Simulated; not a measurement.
Reactions of C9H16, SMILES `CCCC#CCCCC`.

Isolated molecules relaxed with PBE0-D4/def2-TZVP; ΔE leaves out vibrations. CBS: MP2 limit from def2 TZ/QZ plus the TZ coupled-cluster correction, frozen cores. This one scheme is used for every species. DFT in def2-TZVPP. For Br, Ga outer-core shells are correlated without core-valence functions, which leaves a few kJ/mol of doubt a bond. Scalar relativity is left out up to krypton. One conformer a species, not always the lowest.

| reaction | CCSD(T)/CBS(def2) (kJ/mol) |
| --- | --- |
| `CCCC#CCCCC` + H₂ → `CC#CCCCC` + ethane | ? |
| `CCCC#CCCCC` + `OB(F)F` → `CCOB(F)F` + `CCC#CCCC` | 44 |
| `CCCC#CCCCC` + ethane → `CCC#CCCC` + `CCCC` | 2 |
| `CCCC#CCCCC` + CH₄ → `CCC#CCCC` + propane | ? |
| `CCCC#CCCCC` + `CCC(C)C` → `CCCC(C)(C)CC` + `C#CCCCC` | 14 |
| `CCCC#CCCCC` + orthosilicic acid → `CCO[Si](O)(O)O` + `CCC#CCCC` | 48 |
| `CCCC#CCCCC` + CH₄ → `CC#CCCCC` + propane | 11 |
| `CCCC#CCCCC` + HBr → `CCCCBr` + `C#CCCC` | ? |
| `CCCC#CCCCC` + `CC(C)[O][GaH][Cl]` → `C[CH2][Ga]([Cl])[O]C(C)C` + `CC#CCCCC` | -32 |
| `CCCC#CCCCC` + disiloxane → `CC[SiH2]O[SiH3]` + `CC#CCCCC` | -36 |

Question: Fill in the missing values. (Best estimate.)

Answer: Computed: `CCCC#CCCCC` + H₂ → `CC#CCCCC` + ethane: -56.5 kJ/mol; `CCCC#CCCCC` + CH₄ → `CCC#CCCC` + propane: +11.9 kJ/mol; `CCCC#CCCCC` + HBr → `CCCCBr` + `C#CCCC`: +26.2 kJ/mol.

Largest T1 diagnostic: 0.013, for `CC(C)[O][GaH][Cl]`.

Wall times of runs on species here: PBE0-D4/def2-TZVP vibrational analysis (13 runs), 0.15 s to 4.2 min each. They ran on 2 to 4 threads of various AMD EPYC, Arm Neoverse and Intel Xeon processors (where recorded), plus one NVIDIA H100 GPU for 2 of the runs. Some shared hosts and GPUs; development build.
